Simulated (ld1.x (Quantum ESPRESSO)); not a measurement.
# Building the PAW potential for Li (BP86, scalar-relativistic).

ld1.x (Quantum ESPRESSO) 7.5 was run on this input:

```
&input
   title='Li', zed=3., rel=1, dft='BP', iswitch=3,
   config='[He] 2s0.75 2p0.25',
   nld=2, rlderiv=4.85, eminld=-2.0, emaxld=5.0, deld=0.02
 /
 &inputp
   pseudotype=3, lpaw=.true., tm=.true., lloc=-1, rcloc=4.20,
   nlcc=.true., new_core_ps=.true.,
   which_augfun='PSQ', rmatch_augfun_nc=.true.,
   file_pseudopw='Li.UPF', file_wfcaegen='ae.wfc', file_wfcncgen='nc.wfc', file_beta='beta', file_chi='chi', file_wfcusgen='us.wfc'
 /
4
2S  1  0   0.75   0.00  3.10  3.90  0.0
2S  1  0   0.00   1.25  3.10  3.90  0.0
2P  2  1   0.25   0.00  3.25  4.45  0.0
2P  2  1   0.00   0.70  3.25  4.45  0.0
 &test
   configts(1)='2s0.75 2p0.25'
 /
```

Command:

```bash
ld1.x < Li.in > Li.out
```

Resulting log (shortened: banner, matrices, multipoles, cross overlaps and the repeated all-electron block are left out):

```
[... start of the log left out ...]
     Expected ecutrho=      31.6427 due to l1=  1   l2=  1

     Estimated PAW energy =   -3.715186 Ryd

     ------------------- End of pseudopotential generation -------------------

     Computing logarithmic derivative in   4.86787

       Warning: n=1, l=0 expected 0 nodes, found 1
       Setting wfc to zero for this iteration
       (This warning will only be printed once per wavefunction)

       Zero norm: self consistency problem; state:  1 (l=  0, j=0.0)
       Zero norm: self consistency problem; state:  1 (l=  0, j=0.0)
       Zero norm: self consistency problem; state:  1 (l=  0, j=0.0)

       Warning: n=2, l=1 expected 0 nodes, found 1
       Setting wfc to zero for this iteration
       (This warning will only be printed once per wavefunction)

       Zero norm: self consistency problem; state:  2 (l=  1, j=0.0)
       Zero norm: self consistency problem; state:  1 (l=  0, j=0.0)
       Zero norm: self consistency problem; state:  2 (l=  1, j=0.0)
       Zero norm: self consistency problem; state:  1 (l=  0, j=0.0)
       Zero norm: self consistency problem; state:  2 (l=  1, j=0.0)
       Zero norm: self consistency problem; state:  1 (l=  0, j=0.0)
       Zero norm: self consistency problem; state:  2 (l=  1, j=0.0)

 %%%%%%%%%%%%%%%%%%%%%%%%%%%%%%%%%%%%%%%%%%%%%%%%%%%%%%%%%%%%%%%%%%%%%%%%%%%%%%
     Error in routine run_pseudo (1):
     Errors in PS-KS equation
 %%%%%%%%%%%%%%%%%%%%%%%%%%%%%%%%%%%%%%%%%%%%%%%%%%%%%%%%%%%%%%%%%%%%%%%%%%%%%%

     stopping ...
```

The run stopped because the pseudo-atom solver did not find the valence states with the expected number of nodes, which is the usual sign of a ghost state.

The run took about 0.27 s on one core of a shared server CPU.
